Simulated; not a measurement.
**Ligand exchange: GaH2(CH3) + C4H9F → GaH2F + C5H12**

Species: GaH2(CH3), singlet; C4H9F (2-fluorobutane) `CCC(C)F`, singlet; GaH2F `[F][GaH2]`, singlet; C5H12 (isopentane) `CCC(C)C`, singlet. The partners trade CH3 for F: Ga–CH3 and C–F bonds give way to Ga–F and C–CH3.

Shapes, held fixed at every level: PBE0-D4/def2-TZVP. Flexible molecules stand in one conformer, not always the lowest. Programs: an electronic-structure code. Electronic energies: no zero-point or thermal term.

**Question.** Estimate ΔE of this reaction.

**Answer.** The highest level, CCSD(T)/def2-TZVPP, gives ΔE = -131.6 kJ/mol; the levels span -141.3 to -122.7. The column of differences is taken from that level and isn't an error. No measured value is set beside it here. Relativity is left out for Ga unless named. Correlated rows may include outer-core shells of Ga, which these sets cover unevenly.

```json
{"level": "PBE-D4/def2-TZVPP", "kind": "GGA", "ΔE (kJ/mol)": "-122.7", "less CCSD(T)/def2-TZVPP": "+8.9"}
{"level": "r2SCAN-D4/def2-TZVPP", "kind": "meta-GGA", "ΔE (kJ/mol)": "-125.6", "less CCSD(T)/def2-TZVPP": "+6.0"}
{"level": "B3LYP-D4/def2-TZVPP", "kind": "global hybrid", "ΔE (kJ/mol)": "-126.2", "less CCSD(T)/def2-TZVPP": "+5.4"}
{"level": "BHLYP-D4/def2-TZVPP", "kind": "global hybrid", "ΔE (kJ/mol)": "-127.3", "less CCSD(T)/def2-TZVPP": "+4.3"}
{"level": "B2PLYP/def2-TZVPP", "kind": "double hybrid", "ΔE (kJ/mol)": "-129.2", "less CCSD(T)/def2-TZVPP": "+2.4"}
{"level": "CCSD/def2-SVP", "kind": "coupled cluster or CI", "ΔE (kJ/mol)": "-141.3", "less CCSD(T)/def2-TZVPP": "-9.7"}
{"level": "CCSD/def2-TZVPP", "kind": "coupled cluster or CI", "ΔE (kJ/mol)": "-130.6", "less CCSD(T)/def2-TZVPP": "+1.0"}
{"level": "CCSD(T)/def2-TZVPP", "kind": "coupled cluster or CI", "ΔE (kJ/mol)": "-131.6", "less CCSD(T)/def2-TZVPP": "0.0"}
```

Run times: 30 timed runs behind this (inputs of 4 to 17 atoms) took 1.4 s to 5.3 min of wall time each (median 5.5 s), on 2 to 4 threads of AMD EPYC 7R13 (where recorded), plus one NVIDIA H100 GPU for 7 of the runs. Some hosts and some GPUs were shared with other jobs. The program was a development build.
